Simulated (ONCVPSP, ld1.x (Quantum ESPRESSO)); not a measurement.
**Pseudopotentials across the periodic table**

Generated with ld1.x 7.5 (TM, RRKJ, ultrasoft, PAW), atompaw 4.2 or ONCVPSP 4.0.1. The cutoff is in Ry: for ld1.x and atompaw files where the sum of valence levels is converged to 10 mRy in a Bessel basis, for ONCV files where the hardest occupied wave has 1 mHa per electron of residual kinetic energy. The error is the largest all-electron minus pseudo excitation energy over each file’s own four to seven test configurations (ionisations up to +4, promotions, holes and added fractions of an electron), all of which were solved. The labels leave out finer settings (local radius, basis sizes, second energies), which also bear on the numbers. Spin-polarised tests are not counted. The rows are a selection from randomly drawn settings: files with unsolved tests, undetermined cutoffs or missed reference levels are left out.

A true bound ghost makes a file unfit for plane-wave use even where its test errors are small: the radial tests pick states by their node count and pass the ghost by.

| element | potential | cutoff (Ry) | largest error (meV) | bound ghosts |
| --- | --- | --- | --- | --- |
| C | ONCV, PBE, scalar-relativistic, rc 0.85/0.85/0.85 (spd), local d, core correction no, reference 2s2, qcut 6.5/8/9.5, projectors 2/2/0 | 44 | +240 | none |
| Si | ONCV, PBE, scalar-relativistic, rc 2.00/2.00 (sp), local p, core correction yes, reference 3s2 3p2, qcut 2.8/4.5, projectors 2/0 | 32 | -74 | none |
| As | PAW, PBE, scalar-relativistic, rc 1.70/1.70/1.30 (spd), local smoothed, core correction yes, reference 4s2 4p1 | 10 | -38 | none |
| Pb | ultrasoft, PBE, scalar-relativistic, rc 1.85/2.35/1.55 (spd), local smoothed, core correction no, reference 5d10 6s2 6p1.5 | 50 | +46 | s, p |

Task: Fill in the row for Au: ONCV, PBE, scalar-relativistic, rc 2.40/2.20/2.15 (spd), local smoothed, core correction yes, reference 5d10 6s0.75, qcut 2.2/3.3/7, projectors 2/2/2.

Result: cutoff 34 Ry, largest error -180 meV, bound ghosts: none.

Task: Fill in the row for Si: ONCV, BLYP, scalar-relativistic, rc 1.80/1.70/1.95 (spd), local smoothed, core correction no, reference 3s1.5 3p2.5, qcut 3.1/4.9/5.4, projectors 1/2/2.

Result: cutoff 46 Ry, largest error +272 meV, bound ghosts: none.

Task: Fill in the row for Rn: ONCV, LDA (Perdew-Wang 92), scalar-relativistic, rc 1.35/1.15/1.15 (spd), local d, core correction yes, reference 5s2 5p6 5d10 6s2 6p5, qcut 11.1/14.1/10.8, projectors 3/2/0.

Result: cutoff 128 Ry, largest error -498 meV, bound ghosts: none.

Timing: 7 timed runs behind this took 2 to 3.3 s of wall time each (median 2.4 s), on one thread (processor not recorded).
